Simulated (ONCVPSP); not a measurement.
# Th (Z = 90): excitation energies, all-electron against ONCV

| Property | Result |
| --- | --- |
| Element | Th (Z = 90) |
| Generator | ONCVPSP 4.0.1 |
| Type | optimised norm-conserving Vanderbilt (ONCV) |
| Functional | PW91 |
| Relativity | scalar-relativistic |
| Frozen core | [Xe] 4f14 5d10 |
| Valence charge | 12 |
| Reference configuration | 6s2 6p6 6d2 (charge +2) |
| Partial waves | 6s: rc 1.75 bohr, ncon 4, nbas 7, qcut 3.1 1/bohr, 1 projector; 6p: rc 1.85 bohr, ncon 4, nbas 8, qcut 5.2 1/bohr, 1 projector; 6d: rc 2.55 bohr, ncon 4, nbas 7, qcut 3.5 1/bohr, 2 projectors, debl 0.4 Ha; f scattering state at 0.27 Ha: rc 2.10 bohr, ncon 3, nbas 7, qcut 5.8 1/bohr, 2 projectors, debl 0.4 Ha |
| Local potential | polynomial inside 1.50 bohr (lpopt 4, dvloc0 4 Ha) |
| Core correction | Teter function, fcfact 5.5, rcfact 1.35 |

In the d channel the program set the typed energies aside and used -0.549, 0.250 Ha. In the f channel the program set the typed energies aside and used -0.613, 0.250 Ha.

Energies are relative to the spin-unpolarised reference configuration 6s2 6p6 6d2; without spin polarisation the order of configurations can differ from experiment.

| valence configuration | charge | ΔE all-electron (eV) | error AE − PS (meV) |
| --- | --- | --- | --- |
| 6s2 6p6 6d2 7s2 | 0 | -19.165 | +1083 |
| 6s2 6p6 6d1 | +3 | 18.866 | -2.7 |

Task: What are ΔE and the potential's error for 6s2 6p6 6d2 7s1?

Result: ΔE = -12.229 eV all-electron; the error (AE − PS) is +732 meV.

Task: What are ΔE and the potential's error for 6s2 6p6 6d1 7s2?

Result: ΔE = -12.920 eV all-electron; the error (AE − PS) is +1497 meV.

Levels in the configuration 6s2 6p6 6d1 7s2:

```tsv
level	all-electron (eV)	pseudo (eV)
6s	-53.409	-52.207
6p	-30.654	-29.802
6d	-9.570	-9.090
7s	-10.146	-10.445
```

Timing: the ONCVPSP run behind this took 8.8 s on one thread (processor not recorded).
